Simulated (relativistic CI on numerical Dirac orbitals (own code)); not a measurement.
Energy levels of Fr LIII

These numbers are calculated, not measured: Dirac-Coulomb-Breit CI, orbitals from a KLI potential per configuration, model QED (radiative potential, 1s self-energy scaled to tabulated hydrogen-like ionisation energies), unscaled Slater integrals (own radial code, finite nucleus).

Configurations in the expansion (outside the closed core [Ar] 3d10): 4s2 4p5, 4s 4p6, 4s2 4p4 4d, 4s2 4p4 4f, 4s 4p5 4d, 4s 4p5 4f, 4s2 4p3 4d 4f, 4p6 4d, 4s 4p4 4d2, 4p6 4f, 4s 4p4 4f2, 4p5 4d2, 4p4 4d3, 4p4 4d2 4f. Double excitations out of closed p, d and f shells are left out; levels of such configurations are missing from the list, as are those of other unlisted configurations, and high levels can miss mixing partners.

The lowest level is 4s2 4p5 2P°_3/2, with 100 % of that term; Hund's rules for 4s2 4p5 give 2P° with J = 3/2, in agreement.

| No. | Configuration | Term | J | E (Ry) | % | Landé g | Lifetime (s) | jj configuration (%) |
| --- | --- | --- | --- | --- | --- | --- | --- | --- |
| 1 | 4s2 4p5 | 2P° | 3/2 | 0.0000 | 100 | 1.326 |  | 4p3/2^3 (100) |
| 2 | 4s2 4p4 4d | 4D | 3/2 | 14.2724 | 35 | 1.182 | 1.83e-10 | 4p3/2^2 4d3/2 (99) |
| 3 | 4s2 4p4 4d | 4D | 5/2 | 14.5593 | 38 | 1.181 | 1.10e-10 | 4p3/2^2 4d3/2 (96) |
| 4 | 4s2 4p4 4d | 4P | 1/2 | 14.5822 | 50 | 1.702 | 1.93e-11 | 4p3/2^2 4d3/2 (98) |
| 5 | 4s2 4p4 4d | 2F | 7/2 | 14.7424 | 35 | 1.109 | 6.51e-03 | 4p3/2^2 4d3/2 (99) |
| 6 | 4s2 4p4 4d | 2D | 3/2 | 15.6002 | 65 | 0.835 | 2.27e-10 | 4p3/2^2 4d3/2 (98) |
| 7 | 4s2 4p5 | 2P° | 1/2 | 16.4295 | 99 | 0.655 | 8.85e-09 | 4p1/2 4p3/2^4 (99) |
| 8 | 4s2 4p4 4d | 2F | 7/2 | 17.7641 | 48 | 1.249 | 1.91e-06 | 4p3/2^2 4d5/2 (99) |
| 9 | 4s2 4p4 4d | 4F | 9/2 | 17.8863 | 68 | 1.256 | 2.17e-06 | 4p3/2^2 4d5/2 (100) |
| 10 | 4s2 4p4 4d | 2P | 1/2 | 18.1796 | 57 | 1.208 | 5.16e-12 | 4p3/2^2 4d5/2 (96) |
| 11 | 4s2 4p4 4d | 2D | 5/2 | 19.1177 | 54 | 1.210 | 1.67e-10 | 4p3/2^2 4d5/2 (99) |
| 12 | 4s2 4p4 4d | 2P | 3/2 | 19.6480 | 39 | 1.198 | 9.71e-13 | 4p3/2^2 4d5/2 (96) |
| 13 | 4s2 4p4 4d | 2D | 5/2 | 19.9896 | 56 | 1.174 | 7.16e-13 | 4p3/2^2 4d5/2 (94) |
| 14 | 4s 4p6 | 2S | 1/2 | 26.7662 | 85 | 1.999 | 5.19e-13 | 4s (85) |
| 15 | 4s2 4p4 4d | 4D | 1/2 | 30.2077 | 80 | 0.185 | 2.44e-11 | 4p1/2 4p3/2^3 4d3/2 (97) |
| 16 | 4s2 4p4 4d | 4F | 3/2 | 30.6786 | 33 | 0.937 | 9.88e-11 | 4p1/2 4p3/2^3 4d3/2 (97) |
| 17 | 4s2 4p4 4d | 4F | 5/2 | 31.0293 | 48 | 0.983 | 9.78e-12 | 4p1/2 4p3/2^3 4d3/2 (99) |
| 18 | 4s2 4p4 4d | 2G | 7/2 | 31.1403 | 59 | 1.002 | 1.71e-08 | 4p1/2 4p3/2^3 4d3/2 (99) |
| 19 | 4s2 4p4 4d | 2D | 5/2 | 32.7450 | 50 | 1.134 | 1.86e-13 | 4p1/2 4p3/2^3 4d3/2 (97) |
| 20 | 4s2 4p4 4d | 2P | 3/2 | 32.8049 | 45 | 1.230 | 1.90e-13 | 4p1/2 4p3/2^3 4d3/2 (96) |
| 21 | 4s2 4p4 4d | 2S | 1/2 | 32.8760 | 35 | 1.773 | 1.29e-13 | 4p1/2 4p3/2^3 4d3/2 (88) |
| 22 | 4s2 4p4 4d | 4D | 7/2 | 33.9039 | 45 | 1.300 | 9.23e-09 | 4p1/2 4p3/2^3 4d5/2 (99) |
| 23 | 4s2 4p4 4d | 2P | 3/2 | 34.2483 | 50 | 1.287 | 4.10e-11 | 4p1/2 4p3/2^3 4d5/2 (99) |
| 24 | 4s2 4p4 4d | 2F | 5/2 | 34.4529 | 46 | 1.134 | 4.14e-09 | 4p1/2 4p3/2^3 4d5/2 (99) |
| 25 | 4s2 4p4 4d | 2G | 9/2 | 34.5136 | 68 | 1.175 | 1.67e-08 | 4p1/2 4p3/2^3 4d5/2 (99) |
| 26 | 4s2 4p4 4d | 2D | 5/2 | 34.7171 | 53 | 1.253 | 7.42e-11 | 4p1/2 4p3/2^3 4d5/2 (99) |
| 27 | 4s2 4p4 4d | 2F | 7/2 | 35.1099 | 74 | 1.145 | 1.46e-08 | 4p1/2 4p3/2^3 4d5/2 (99) |
| 28 | 4s2 4p4 4f | 2F° | 5/2 | 35.5254 | 41 | 0.994 | 2.39e-12 | 4p3/2^2 4f5/2 (96) |
| 29 | 4s2 4p4 4f | 2D° | 3/2 | 35.7169 | 38 | 0.856 | 2.27e-12 | 4p3/2^2 4f5/2 (95) |
| 30 | 4s2 4p4 4f | 4F° | 7/2 | 35.8551 | 43 | 1.119 | 1.94e-12 | 4p3/2^2 4f5/2 (85) |
| 31 | 4s2 4p4 4f | 4D° | 1/2 | 35.9679 | 65 | 0.219 | 2.13e-12 | 4p3/2^2 4f5/2 (97) |
| 32 | 4s2 4p4 4f | 2G° | 9/2 | 36.1380 | 33 | 1.081 | 1.39e-12 | 4p3/2^2 4f5/2 (97) |
| 33 | 4s2 4p4 4d | 2D | 3/2 | 36.6092 | 65 | 0.867 | 5.81e-13 | 4p1/2 4p3/2^3 4d5/2 (93) |
| 34 | 4s2 4p4 4f | 2G° | 9/2 | 36.7888 | 50 | 1.187 | 2.20e-12 | 4p3/2^2 4f7/2 (96) |
| 35 | 4s2 4p4 4f | 2F° | 5/2 | 36.8351 | 53 | 0.972 | 1.76e-12 | 4p3/2^2 4f5/2 (76) |
| 36 | 4s2 4p4 4f | 4G° | 11/2 | 36.9502 | 68 | 1.207 | 1.85e-12 | 4p3/2^2 4f7/2 (100) |
| 37 | 4s2 4p4 4d | 2P | 1/2 | 37.0709 | 67 | 1.090 | 3.99e-13 | 4p1/2 4p3/2^3 4d5/2 (93) |
| 38 | 4s2 4p4 4f | 2D° | 3/2 | 37.1795 | 45 | 1.042 | 2.57e-12 | 4p3/2^2 4f7/2 (97) |
| 39 | 4s2 4p4 4f | 2F° | 7/2 | 37.5274 | 60 | 1.103 | 2.26e-12 | 4p3/2^2 4f7/2 (86) |
| 40 | 4s2 4p4 4f | 2D° | 5/2 | 37.7813 | 44 | 1.019 | 2.08e-12 | 4p3/2^2 4f7/2 (76) |
| 41 | 4s2 4p4 4f | 2F° | 7/2 | 38.0637 | 59 | 1.148 | 2.05e-12 | 4p3/2^2 4f7/2 (98) |
| 42 | 4s 4p5 4d | 4P° | 1/2 | 41.0520 | 90 | 2.416 | 5.79e-13 | 4s 4p3/2^3 4d3/2 (98) |
| 43 | 4s 4p5 4d | 4P° | 3/2 | 41.5805 | 58 | 1.468 | 5.27e-13 | 4s 4p3/2^3 4d3/2 (94) |
| 44 | 4s 4p5 4d | 4D° | 5/2 | 42.0157 | 43 | 1.243 | 4.51e-13 | 4s 4p3/2^3 4d3/2 (95) |
| 45 | 4s 4p5 4d | 4F° | 7/2 | 42.0765 | 47 | 1.207 | 4.81e-13 | 4s 4p3/2^3 4d3/2 (95) |

Energies count from the lowest computed level; ° marks odd parity; lifetimes are radiative, by E1, M1, E2, M2, E3 decay to levels of this space only. Filled j subshells are mostly left out of the jj labels.

The mean weight of the leading LS term, summed over parents, in these 45 levels is 55 %, and that of the leading jj configuration (from the same eigenvectors) 95 %, so jj coupling describes them better and the LS labels are nominal.

At this charge energies of transitions that change n are usually good to better than 1 %, and those within a shell (Δn = 0) to a few per cent.

LS names give the leading component of a level, which can be under half, so a name can repeat, a term be missing and a line seem to break the LS rules.

The calculation behind this took 1.6 s on one thread of Arm Neoverse V2. The host was shared, so the time is rough.
